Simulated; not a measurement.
Species: Mo. Configuration: [Kr] 4d5 5s1. Method: Dirac Kohn-Sham, revPBE, spin-unpolarised, spherical densities, point nucleus; open shells fill j = l - 1/2 first; computed with a radial shooting solver on a logarithmic mesh with Libxc functionals.

Normalised radial functions P(r) = r R(r) (large component), r in bohr:

r	5s1/2
0.004776	0.0358
0.006524	0.0444
0.008913	0.0533
0.01208	0.0607
0.0165	0.0642
0.02237	0.0599
0.03056	0.0427
0.04141	0.0101
0.05657	-0.0378
0.07667	-0.0852
0.1047	-0.1068
0.142	-0.0703
0.1939	0.0310
0.2628	0.1377
0.3591	0.1516
0.4906	0.0110
0.6648	-0.1878
0.9083	-0.2600
1.231	-0.0868
1.682	0.2438
2.279	0.5070
3.114	0.5813
4.22	0.4637
5.765	0.2620
7.813	0.1062
10.67	0.0258
14.47	0.0035
19.76	0.0002

5s1/2: eigenvalue -3.981 eV, 4 radial nodes at r = 0.0445, 0.179, 0.499, 1.34 bohr, <r> = 3.62 bohr, 90 % of the charge inside 5.48 bohr.

Time and hardware: the run behind this took 0.2 s (wall time) on one thread (processor not recorded).
